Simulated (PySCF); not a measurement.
**MP2, SCS-MP2 and SOS-MP2 from spin components**

System: C5H12Si (SMILES C=C[Si](C)(C)C), singlet, geometry from GFN2-xTB. Level: MP2/3-21G (PySCF). Sums are taken with unrounded values, so a last digit can differ.

The PySCF input:
```python
from pyscf import gto, scf, mp

mol = gto.M(
    atom='''
C     2.09969304   -0.88807633    1.07024251
C     1.47938131    0.16669378    0.56540590
Si   -0.27822790    0.14471539   -0.14823312
C    -0.70932913    1.91047222   -0.72535719
C    -1.51414155   -0.41817328    1.19381653
C    -0.35896631   -1.05961472   -1.62774492
H     3.10234198   -0.84227493    1.46909345
H     1.62846602   -1.85714423    1.10860404
H     2.01189694    1.11072167    0.55795147
H    -1.70950775    1.95608508   -1.14523564
H    -0.01891182    2.25685325   -1.48854468
H    -0.66873842    2.61671776    0.09848447
H    -1.50559261    0.25399108    2.04664380
H    -2.52948007   -0.44910483    0.80955198
H    -1.27089795   -1.41123062    1.55889485
H     0.32384535   -0.76219016   -2.41800042
H    -0.09054437   -2.06777118   -1.32728167
H    -1.35751067   -1.09847816   -2.05307519
''',
    basis='3-21g',
    verbose=4,
)

mf = scf.RHF(mol)
mf.kernel()

pt = mp.MP2(mf)
pt.kernel()
print('E(MP2) = %.10f' % pt.e_tot)
```

It gave an SCF energy of -482.673420 Eh, a same-spin correlation energy of -0.108357 Eh and an opposite-spin one of -0.409532 Eh.

Question: Work out the MP2, SCS-MP2 (6/5 and 1/3) and SOS-MP2 (1.3 and 0) correlation and total energies.

Answer: MP2: -0.409532 + (-0.108357) = -0.517889 Eh, total -483.191309 Eh, as the program printed. SCS-MP2: 1.2 × (-0.409532) + (-0.108357)/3 = -0.527557 Eh, total -483.200977 Eh. SOS-MP2: 1.3 × (-0.409532) = -0.532391 Eh, total -483.205811 Eh. Opposite spins carry 79 % of the MP2 correlation; same-spin pairs are already kept apart by exchange.
